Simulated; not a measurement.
The numbers below are computed, except where a source is named.
The rutherfordium ion Rf2+, 102 electrons, occupied as [Rn] 5f14 7s2.

Code: a radial shooting solver on a logarithmic mesh with Libxc functionals. Model: Dirac Kohn-Sham, PBE, spin-unpolarised, spherical densities, point nucleus.

Energy parts (eV):
| part | energy |
|---|---|
| total | -1055209.64 |
| kinetic | 1416150.08 |
| electron-nucleus | -2838168.23 |
| Hartree | 383307.55 |
| exchange-correlation | -16499.05 |

Orbitals (lengths in bohr, moments of r in powers of bohr; <r^-3> diverges for s and p1/2):
\begin{tabular}{lrrrrrr}
orbital & occ. & eigenvalue (eV) & <1/r> & <r^-3> & <r> & small-component weight \\ \hline
1s1/2 & 2 & -157803.7 & 158.3 & - & 0.01119 & 1.72e-01 \\
2s1/2 & 2 & -30972.59 & 41.24 & - & 0.04609 & 4.17e-02 \\
2p1/2 & 2 & -29949.09 & 40.98 & - & 0.03659 & 4.18e-02 \\
2p3/2 & 4 & -22738.57 & 26.31 & 55700 & 0.04864 & 3.32e-02 \\
3s1/2 & 2 & -8123.828 & 14.67 & - & 0.1211 & 1.45e-02 \\
3p1/2 & 2 & -7665.075 & 14.52 & - & 0.1129 & 1.45e-02 \\
3p3/2 & 4 & -5950.723 & 10.61 & 14600 & 0.1344 & 1.19e-02 \\
3d3/2 & 4 & -5273.826 & 10.51 & 2630 & 0.1151 & 1.18e-02 \\
3d5/2 & 6 & -4956.458 & 9.847 & 1863 & 0.1211 & 1.12e-02 \\
4s1/2 & 2 & -2226.891 & 6.267 & - & 0.2607 & 5.51e-03 \\
4p1/2 & 2 & -2014.311 & 6.135 & - & 0.2574 & 5.40e-03 \\
4p3/2 & 4 & -1540.777 & 4.802 & 4121 & 0.2977 & 4.42e-03 \\
4d3/2 & 4 & -1219.257 & 4.632 & 715.3 & 0.2904 & 4.20e-03 \\
4d5/2 & 6 & -1137.613 & 4.396 & 490.4 & 0.3016 & 3.98e-03 \\
4f5/2 & 6 & -714.0642 & 4.168 & 129.6 & 0.2827 & 3.63e-03 \\
4f7/2 & 8 & -690.8674 & 4.079 & 119.0 & 0.2880 & 3.54e-03 \\
5s1/2 & 2 & -541.4161 & 2.859 & - & 0.5250 & 1.97e-03 \\
5p1/2 & 2 & -452.1186 & 2.738 & - & 0.5390 & 1.86e-03 \\
5p3/2 & 4 & -325.2929 & 2.222 & 1095 & 0.6225 & 1.47e-03 \\
5d3/2 & 4 & -198.1691 & 2.005 & 165.5 & 0.6733 & 1.24e-03 \\
5d5/2 & 6 & -179.7208 & 1.908 & 110.9 & 0.7010 & 1.16e-03 \\
6s1/2 & 2 & -95.8065 & 1.198 & - & 1.139 & 4.96e-04 \\
6p1/2 & 2 & -68.1161 & 1.073 & - & 1.254 & 4.06e-04 \\
6p3/2 & 4 & -47.2626 & 0.8530 & 166.1 & 1.515 & 2.75e-04 \\
5f5/2 & 6 & -37.4631 & 1.430 & 17.56 & 0.9248 & 6.93e-04 \\
5f7/2 & 8 & -34.4701 & 1.387 & 15.62 & 0.9533 & 6.59e-04 \\
7s1/2 & 2 & -20.3259 & 0.4477 & - & 2.829 & 7.99e-05 \\
\end{tabular}

The highest occupied level is 7s1/2 at -20.326 eV. The density falls to 0.001 e/bohr^3 at r = 4.25 bohr.

The run behind this took 0.29 s of wall time on one thread (processor not recorded).
